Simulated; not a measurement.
Dynamic dipole polarisability and lines of the actinium ion Ac+, [Rn] 7s2. All-electron calculation, scalar-relativistic Kohn-Sham, PBE, spin-polarised, spherical densities, finite nucleus; Fermi nuclear charge, rms radius of each element as measured or else 0.836 A^(1/3) + 0.57 fm. Program: a radial shooting solver on a logarithmic mesh with Libxc functionals. Time-dependent linear response with the Hartree and adiabatic LDA kernel, continuum included through the Sternheimer equations, no spin-orbit coupling, so fine structure and intercombination lines are absent. Lines are the poles of the dipole polarisability below minus the highest occupied eigenvalue, found on a grid refined at the orbital gaps; the lowest seven at most are given, and weak or close lines can be missed. The first line takes the name of the lowest orbital gap if no other gap lies below it; otherwise a line is named after a gap within 0.6 % of it, if that gap stands alone.

photon energy (eV),alpha (bohr^3)
0,99.49
0.152,99.60
0.760,102.3
1.369,109.3
1.977,122.7
2.586,148.2
3.194,203.8
3.802,389.4
4.411,-2861
5.019,-251.7
5.627,-117.6
6.236,-69.56
6.844,-43.17
7.453,-129.3
8.061,-27.28
8.669,-13.28

Lines (eV, oscillator strength): 4.344 (285.4 nm, 7s-7p), f = 2.25; 7.424 (167.0 nm, 7s-8p), f = 0.0553; 8.328 (148.9 nm, 7s-9p), f = 0.00679; 8.683 (142.8 nm, unassigned), f = 0.00227. Higher lines, where found, are left out when the end of the mesh affects them. Those listed give 90 % of the static polarisability (sum of f/w^2). Orbital energy gaps for comparison: 7s-7p 3.716 eV; 7s-8p 7.438 eV; 7s-9p 8.333 eV. At laser wavelengths: 1550 nm 102.6, 1064 nm 106.4, 780 nm 113.2, 532 nm 135.4, 355 nm 261.4, 266 nm -572.8, 193 nm -60.19 bohr^3.

Cost: the run behind this took 19 s on one thread (processor not recorded).
